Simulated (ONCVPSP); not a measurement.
## Scattering properties, ONCV potential for rhenium (Re)

| Item | Value |
| --- | --- |
| Element | rhenium (Re) |
| Generator | ONCVPSP 4.0.1 |
| Type | optimised norm-conserving Vanderbilt (ONCV) |
| Functional | PBEsol |
| Relativity | scalar-relativistic |
| Frozen core | [Kr] 4d10 4f14 5s2 |
| Valence charge | 13 |
| Reference configuration | 5p6 5d5 6s2 |
| Partial waves | 6s: rc 2.55 bohr, ncon 5, nbas 8, qcut 2.4 1/bohr, 1 projector; 5p: rc 2.05 bohr, ncon 3, nbas 8, qcut 6.5 1/bohr, 1 projector; 5d: rc 1.70 bohr, ncon 5, nbas 8, qcut 6.5 1/bohr, 3 projectors, debl 3.4 Ha |
| Local potential | polynomial inside 1.70 bohr (lpopt 4, dvloc0 0 Ha) |
| Core correction | Teter function, fcfact 4.25, rcfact 1.25 |

The phase is arctan(r·R′/R) of the radial function R(r), unwrapped; energies in Ha, scanned from -3 to 5 Ha. A pole is an energy at which the radial function vanishes at the test radius. The pseudo phase is shifted by a multiple of π to meet the all-electron one at the reference energy, and phase errors are pseudo minus all-electron; the curves can meet again beyond the range given. Levels narrower than the energy grid can be missing from the lists of poles.

For each channel, where are the poles, and over which energies does the pseudopotential scatter like the atom?

| channel | radius (bohr) | reference energy (Ha) | poles, all-electron | poles, pseudo | unbroken range about the reference energy with phases within 0.05 rad | phase error 1 Ha above the reference energy (rad) |
| --- | --- | --- | --- | --- | --- | --- |
| s | 2.58 | -0.22 | 1.07 | -0.97, 1.01, 4.13 | -0.8 to 1.7 | -0.006 |
| p | 2.08 | -1.73 | -1.51, 4.20 | -1.52, 3.59 | below 0.1 | -0.008 |
| d | 1.73 | -0.20 | 1.46 | 1.46 | the whole range | +0.000 |

Note: ghosts flagged at negative energy: s at -26.6 eV; no localised positive-energy state flagged. A true bound ghost makes a file unfit for plane-wave use.

Phases in the d channel:

```csv
E (Ha),all-electron,pseudo
-2.98,1.206,1.206
-2.54,1.148,1.148
-2.10,1.058,1.058
-1.66,0.901,0.901
-1.22,0.576,0.576
-0.78,-0.117,-0.117
-0.34,-0.852,-0.852
0.10,-1.213,-1.213
0.54,-1.388,-1.388
0.98,-1.492,-1.492
1.42,-1.566,-1.566
1.86,-1.626,-1.626
2.30,-1.682,-1.682
2.74,-1.742,-1.742
3.18,-1.817,-1.817
3.62,-1.924,-1.924
4.06,-2.108,-2.108
4.50,-2.494,-2.494
4.94,-3.272,-3.271
```

The ONCVPSP run behind this needed 3.3 s on one thread (processor not recorded). Launch command: `oncvpsp.x < Re.dat > Re.out`.
